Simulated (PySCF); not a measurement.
Ti(OH)2(H)2 (H4O2Ti), SMILES [OH][TiH2][OH], multiplicity 1. Heavy atoms are numbered as in [TiH2:1]([OH:2])[OH:4]. Hydrogens are named by the atom that carries them.

Geometry optimised at B3LYP-D3(BJ)/def2-TZVP. The spin state was assumed, not searched. One conformer was computed; it need not be the lowest.

Calculation: PySCF with B3LYP/def2-TZVPD.

Mulliken values depend strongly on the basis, most of all with diffuse functions as here. ESP charges are fitted to the potential on shells at 1.4 to 2.0 van der Waals radii. Atomic charges (e), one atom of each kind:

```json
[
 {"atom": "Ti1 (TiH2)", "meta-Löwdin": "1.21", "IAO": "1.28", "ESP fit": "(withheld)", "Mulliken": "0.99"},
 {"atom": "O2 (OH)", "meta-Löwdin": "-0.71", "IAO": "-0.72", "ESP fit": "(withheld)", "Mulliken": "-0.77"},
 {"atom": "H on O2", "meta-Löwdin": "0.36", "IAO": "0.38", "ESP fit": "(withheld)", "Mulliken": "0.28"},
 {"atom": "H on Ti1", "meta-Löwdin": "-0.26", "IAO": "-0.30", "ESP fit": "(withheld)", "Mulliken": "0.00"}
]
```

What belongs in the gaps? (An estimate is asked for; the answer gives what the named calculation found.)


- Ti1 (TiH2), ESP fit: 1.03
- O2 (OH), ESP fit: -0.74
- H on O2, ESP fit: 0.46
- H on Ti1, ESP fit: -0.23
